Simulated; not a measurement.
Question: The mean radii <r> (bohr) of the occupied orbitals of an atom or ion are listed with their occupations. All-electron calculation, scalar-relativistic Kohn-Sham, BLYP, spin-polarised, spherical densities, finite nucleus; Fermi nuclear charge, rms radius of each element as measured or else 0.836 A^(1/3) + 0.57 fm. Program: a radial shooting solver on a logarithmic mesh with Libxc functionals.

orbital  occ.      <r>
1s down     1  0.01433
1s up       1  0.01433
2s up       1  0.06019
2s down     1  0.06019
2p up       3  0.05560
2p down     3  0.05560
3s up       1   0.1550
3s down     1   0.1549
3p up       3   0.1584
3p down     3   0.1583
3d up       5   0.1438
3d down     5   0.1437
4s up       1   0.3315
4s down     1   0.3316
4p up       3   0.3526
4p down     3   0.3529
4d up       5   0.3611
4d down     5   0.3615
4f up       7   0.3479
4f down     4   0.3486

Name the element and its charge. Open shells, if any, are filled with parallel spins first.

Answer: Z = 89, actinium, charge +32: Ac32+ in [Kr] 4d10 4f11. The 1s radius gives Z: for a bare nucleus <r> = (2 gamma + 1)/(2Z) with gamma = sqrt(1 - (Z/c)^2), 0.01416 bohr for Z = 89, and screening makes it slightly larger (0.01433 here). The occupations add up to 57, and the charge is Z minus that.

Time and hardware: the calculation behind this took 0.22 s on one thread (processor not recorded).
